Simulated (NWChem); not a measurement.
|  | SMILES | formula | geometry optimised at |
|---|---|---|---|
| A | N[Si][SiH3] | Si2NH5, singlet | PBE0/def2-SVP |
| B | [SiH3][Ge][NH2] | GeSiNH5, singlet | PBE0/def2-SVP |
| C | [SeH2] | H2Se | B3LYP/6-31G* (spherical d) |
| D | [BeH2] | BeH2 | B3LYP/6-31G* (spherical d) |

### Question
Rank by static isotropic polarisability, lowest first, as NWChem gives it at B3LYP/def2-SVPD. Flexible species stand in one conformer each, which need not be the lowest.

### Answer
D (20.3 bohr³), C (31.8 bohr³), A (76.4 bohr³), B (79.4 bohr³)
